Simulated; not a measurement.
The gradient vanishes at this geometry of AsH4.

```xyz
5

As     0.0000     0.0000    -0.3317
H      0.0000     0.0000     1.1864
H      1.6102     0.0000    -0.2849
H     -0.8051     1.3943    -0.2849
H     -0.8051    -1.3943    -0.2849
```
Charge 0, spin multiplicity 2.

Problem. Minimum or saddle, according to frozen-core CCSD(T)/def2-TZVP, unrestricted?

Solution. Saddle of order 2, 817i, 817i cm⁻¹. Modes (cm⁻¹): 817i, 817i, 796, 1090, 1090, 1530, 1530, 1701, 2230. The lowest imaginary mode moves mainly H3, H4, H5. Stepping along it and relaxing lowers the energy by 0.55 eV: the bonds are kept, in a shape that is four-coordinate with largest angles of 173° and 97° (that point against this one: As–H 1.51/1.65 against 1.52/1.61 Å; sorted bond angles differing by up to 53°), and the point group is then C2v (minimum). At the final point <S²> of the reference = 0.80.
